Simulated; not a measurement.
Results of a calculation; reference values are marked as such.
As IV, 30 electrons, occupied as [Ar] 3d10 4s2 (the NIST ground configuration). Code: a radial shooting solver on a logarithmic mesh with Libxc functionals. Model: scalar-relativistic Kohn-Sham, LB94 model potential, spin-unpolarised, spherical densities, finite nucleus; Fermi nuclear charge, rms radius 4.0968 fm.

Normalised radial functions P(r) = r R(r), r in bohr:

```
   r/bohr * 3s (the largest magnitude, 1.43, reaches the edge; | marks zero)
 0.002632                             | *
 0.003957                             |  *
 0.005999                             |    *
 0.009094                             |     *
  0.01368                             |       *
  0.02073                             |       *
  0.03143                             |       *
  0.04726                             |   *
  0.07164                         *   |
   0.1077                *            |
   0.1633               *             |
   0.2475                             *
   0.3723                             |                   *
   0.5643                             |                          *
   0.8486                             |               *
    1.286                             |   *
     1.95                             *
    2.932                             *
    4.445                             *
    6.739                             *
```

3s: eigenvalue -234.89 eV, 2 radial nodes at r = 0.0586, 0.247 bohr, <r> = 0.600 bohr, 90 % of the charge inside 0.896 bohr.

Run time: the run behind this needed 1.9 s (wall time) on one thread (processor not recorded).
